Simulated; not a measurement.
The numbers below are computed, except where a source is named.
Initial-state core-level shifts of neutral polonium when its valence configuration changes from [Hg] 6p4. Code: a radial shooting solver on a logarithmic mesh with Libxc functionals. Model: Dirac Kohn-Sham, LDA (Slater exchange, Perdew-Wang correlation), spin-unpolarised, spherical densities, finite nucleus; open shells fill j = l - 1/2 first; Fermi nuclear charge, rms radius 5.5628 fm. Shifts are changes of the shell-averaged eigenvalues in eV (positive: less bound); the change of the density at the nucleus, which sets a Mossbauer isomer shift, is in e/bohr^3, on a base of 3.203e+06.

valence                          3s       4p       4d       5s  density at nucleus
[Xe] 4f14 5d10 6s1 6p5       -1.967   -1.966   -1.964   -1.931              -367.3
[Xe] 4f14 5d9.5 6s2 6p4.5    -3.291   -3.223   -3.219   -2.963               +56.6
[Xe] 4f14 5d9 6s2 6p5        -6.602   -6.460   -6.451   -5.919              +113.8
[Xe] 4f14 5d9 6s1 6p6        -8.491   -8.345   -8.334   -7.756              -290.4
[Xe] 4f13 5d9 6s2 6p6       -32.728  -28.220  -27.563  -16.854              +514.1
[Xe] 4f13.5 5d10 6s2 6p4.5  -12.834  -10.726  -10.404   -5.417              +195.8
[Xe] 4f14 5d8 6s2 6p6       -13.294  -12.980  -12.961  -11.811              +229.8
[Xe] 4f14 5d8.5 6s2 6p5.5    -9.936   -9.712   -9.698   -8.868              +171.5

Timing: 9 timed runs behind this needed 0.17 to 0.18 s of wall time each (median 0.17 s), on one thread (processor not recorded).
